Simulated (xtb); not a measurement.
In(F)(vinyl)(NH2) (C2H5FInN), SMILES C=[CH][In]([NH2])[F]. All values are semi-empirical tight-binding results from xtb (GFN2-xTB unless named), good for trends rather than for accurate numbers. Geometry: GFN2-xTB. The structure was generated by enumeration; whether it is a known compound was not checked. Other conformers were not sampled.

Optimised geometry:

Bonded distances (Å): In1–F2 1.988, In1–C3 2.222, In1–N8 2.076, C3–C4 1.314, C3–H5 1.081, C4–H6 1.084, C4–H7 1.081, N8–H9 1.018, N8–H10 1.016. Angles (°): F2–In1–C3 110.3, F2–In1–N8 107.9, C3–In1–N8 141.3, In1–C3–C4 123.0, In1–C3–H5 113.3, C4–C3–H5 123.7, C3–C4–H6 121.5, C3–C4–H7 122.7, H6–C4–H7 115.8, In1–N8–H9 105.1, In1–N8–H10 112.8, H9–N8–H10 106.6.

For metal compounds this method's bond lengths and energies can be far off.

Computed properties:
| Item | Result |
|---|---|
| orbital gap | 2.83 eV |
| zero-point energy | 39.7 kcal/mol |
| G − E(el) at 298.15 K (modified RRHO) | 17.9 kcal/mol |

Computed atomic charges and the Wiberg bond orders between heavy atoms:
charges (e) In1 0.28, F2 -0.38, C3 -0.06, C4 -0.07, H5 0.10, H6 0.07, H7 0.08, N8 -0.39, H9 0.19, H10 0.17. Bond orders In1–F2 0.91, In1–C3 0.70, C3–C4 2.00, In1–N8 0.96.
